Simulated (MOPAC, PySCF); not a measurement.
Ligand exchange on a metal centre used in film growth or etching (Zn F-N(CH3)2). Gas-phase values, no solvent. One relaxed conformer stands for each flexible species; it need not be the lowest.

Quantity: redistribution energy (mixed species minus the weighted end members), in kcal/mol. Semi-empirical values (MOPAC) are differences of heats of formation.

Level 1: B3LYP/3-21G // TPSS-D3(BJ)/def2-SVP (PySCF)
Level 2: B3LYP/6-31G* (LANL2DZ on Zn) // TPSS-D3(BJ)/def2-SVP (PySCF)
Level 3: PBE/6-31G* (LANL2DZ on Zn) // TPSS-D3(BJ)/def2-SVP (PySCF)
Level 4: PM7 // TPSS-D3(BJ)/def2-SVP (MOPAC)

| species | level 1 | level 2 | level 3 | level 4 |
|---|---|---|---|---|
| 1 of 2 F replaced by N(CH3)2: [Zn(F)(N(CH3)2)] | -2.13 | -2.60 | -2.72 | -4.60 |
